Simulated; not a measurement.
Ts I, 117 electrons, occupied as [Rn] 5f14 6d10 7s2 7p5 (a chosen configuration; the ground configuration is not known). Method: scalar-relativistic Kohn-Sham, SCAN, spin-polarised, spherical densities, finite nucleus; open shells are filled with parallel spins first (spin-orbit coupling, left out, can overturn this in heavy ions); meta-GGA in the generalised Kohn-Sham scheme; Fermi nuclear charge, rms radius 6.13 fm (estimated from 0.836 A^(1/3) + 0.57 fm); computed with a radial shooting solver on a logarithmic mesh with Libxc functionals.

Unscreened Slater integrals over Kohn-Sham orbitals (hartree). They are taken over the spin-up orbitals.

F0(7p,7p): 0.32125
F2(7p,7p): 0.17468
F0(7p,7s): 0.37118
G1(7p,7s): 0.17970
F0(7p,6d): 0.39394
F2(7p,6d): 0.13284
G1(7p,6d): 0.052135
G3(7p,6d): 0.043327
F0(7p,6p): 0.40537
F2(7p,6p): 0.098842
G0(7p,6p): 0.014313
G2(7p,6p): 0.020254
F0(7s,7s): 0.47320
F0(7s,6d): 0.53715
G2(7s,6d): 0.17307
F0(7s,6p): 0.56902
G1(7s,6p): 0.071889
F0(6d,6d): 0.66716
F2(6d,6d): 0.36022
F4(6d,6d): 0.24488
F0(6d,6p): 0.74624
F2(6d,6p): 0.38093
G1(6d,6p): 0.43691
G3(6d,6p): 0.27826
F0(6p,6p): 0.87484
F2(6p,6p): 0.48231

Derived for the open shells (J is the average intra-shell exchange parameter used in DFT+U). 7p: J = F2/5 = 0.03494 hartree.

Run time: the calculation behind this took 0.67 s on one thread (processor not recorded).
